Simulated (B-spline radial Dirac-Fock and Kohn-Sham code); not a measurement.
The L2-M23M23 Auger spectrum of Fm²⁷⁺

System: fermium as Fm²⁷⁺, configuration 1s2 2s2 2p6 3s2 3p6 3d10 4s2 4p6 4d10 4f14 5s2 5p6 5d5.

Calculated with an atomic code on a B-spline grid, using ΔSCF Dirac-Fock with Breit, self-energy and vacuum polarisation, finite nucleus, configuration average. The two-hole levels come from diagonalising the Coulomb interaction among the jj configurations; intensities are independent-particle Coulomb rates. Kinetic energies are from the vacuum level. Electron correlation is not included. Open outer shells are spectators and are not coupled to the holes.

| kinetic energy (eV) | J | leading jj holes (weight) | leading LS term (weight) |
| --- | --- | --- | --- |
| 12176.2 | 0 | M2M2 (1.00) | ³P0 (0.66) |
| 13565.9 | 2 | M2M3 (1.00) | ¹D2 (0.67) |
| 13579.4 | 1 | M2M3 (1.00) | ³P1 (1.00) |
| 14926.3 | 0 | M3M3 (1.00) | ¹S0 (0.66) |
| 14953.6 | 2 | M3M3 (1.00) | ³P2 (0.67) |

The intensity is shared as follows: 13565.9 eV 47.0 %, 12176.2 eV 30.4 %, 13579.4 eV 21.8 %, 14926.3 eV 0.5 %, 14953.6 eV 0.4 %.

The strongest line, by its leading LS label ¹D2, lies at 13565.9 eV. The mean weight of the leading component is 1.00 in jj and 0.73 in LS coupling, so jj labels describe these levels better.
